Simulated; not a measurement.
Results of a calculation; reference values are marked as such.
The bohrium ion Bh+, configuration [Rn] 5f14 6d4 7s2. Level of theory: Dirac Kohn-Sham, Slater X-alpha with alpha = 0.909, spin-unpolarised, spherical densities, finite nucleus; open shells fill j = l - 1/2 first; Fermi nuclear charge, rms radius 5.97 fm (estimated from 0.836 A^(1/3) + 0.57 fm) (a radial shooting solver on a logarithmic mesh with Libxc functionals).

Radial electron density D(r) = 4 pi r^2 rho(r):

```
   r/bohr * D(r) (the largest magnitude, 217, reaches the edge; | marks zero)
 0.001187 |                *
 0.001393 |                   *
 0.001622 |                      *
 0.001903 |                         *
 0.002216 |                             *
   0.0026 |                                *
 0.003027 |                                    *
 0.003524 |                                       *
 0.004135 |                                          *
 0.004814 |                                             *
 0.005649 |                                              *
 0.006576 |                                              *
 0.007656 |                                             *
 0.008984 |                                            *
  0.01046 |                                          *
  0.01227 |                                        *
  0.01429 |                                       *
  0.01663 |                                        *
  0.01952 |                                           *
  0.02273 |                                               *
  0.02667 |                                                   *
  0.03105 |                                                     *
  0.03643 |                                                     *
  0.04241 |                                                  *
  0.04938 |                                              *
  0.05794 |                                            *
  0.06746 |                                              *
  0.07916 |                                                   *
  0.09216 |                                                      *
   0.1073 |                                                    *
   0.1259 |                                             *
   0.1466 |                                      *
    0.172 |                                     *
   0.2002 |                                        *
    0.235 |                                         *
   0.2735 |                                    *
   0.3185 |                          *
   0.3737 |                  *
   0.4351 |                *
   0.5105 |                *
   0.5944 |               *
   0.6919 |             *
    0.812 |         *
   0.9453 |       *
    1.109 |    *
    1.291 |   *
    1.503 |  *
    1.764 | *
    2.054 |*
     2.41 |*
    2.806 *
    3.293 *
    3.833 *
    4.463 *
    5.237 *
    6.097 *
    7.154 *
    8.329 *
```

D(r) has 5 maxima, at r = 0.00632, 0.0331, 0.0952, 0.226, 0.519 bohr, and minima at 0.0144, 0.0584, 0.164, 0.453 bohr, inside which lie 2.19, 10.66, 30.27, 63.73 electrons.

Time and hardware: the run behind this needed 0.16 s of wall time on one thread (processor not recorded).
